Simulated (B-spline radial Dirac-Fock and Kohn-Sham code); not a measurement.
## X-ray emission lines of Rf

System: neutral rutherfordium, configuration [Rn] 5f14 6d2 7s2 (predicted ground configuration).

Model: Dirac-Fock energy differences between relaxed states, corrected for Breit and QED terms. Program: a radial B-spline solver. A line energy is the difference of two single-hole energies; the list is a selection of electric-dipole transitions between resolved j subshells. No correlation.

| line | energy (eV) | wavelength (Å) | tabulated (eV) | difference (eV) |
| --- | --- | --- | --- | --- |
| Kβ2' (K-N3) | 155220.2 | 0.079876 | 154734.0 | +486.2 |
| Kβ2'' (K-N2) | 154746.9 | 0.080121 | 154253.0 | +493.9 |
| Kβ1 (K-M3) | 150768.5 | 0.082235 | 150279.0 | +489.5 |
| Kβ3 (K-M2) | 149068.4 | 0.083173 | 148550.0 | +518.4 |
| Kα1 (K-L3) | 133928.2 | 0.092575 | 133381.0 | +547.2 |
| Kα2 (K-L2) | 126826.9 | 0.097759 | 126302.0 | +524.9 |
| Lγ4 (L1-O3) | 30647.8 | 0.40454 | 30562.0 | +85.8 |
| Lγ6 (L2-O4) | 29780.5 | 0.41633 | 29796.0 | -15.5 |
| Lγ3 (L1-N3) | 29397.5 | 0.42175 | 29327.0 | +70.5 |
| Lγ2 (L1-N2) | 28924.3 | 0.42865 | 28846.0 | +78.3 |
| Lγ1 (L2-N4) | 28730.4 | 0.43154 | 28753.0 | -22.6 |
| Lγ5 (L2-N1) | 27703.3 | 0.44754 | 27749.0 | -45.7 |

The tabulated energies are for the element in its standard state (xraylib 4.2 line table). The largest relative deviation is 0.42 %.

Values without a named source are computed, but for edge energies of neutral atoms, which are taken from tables.
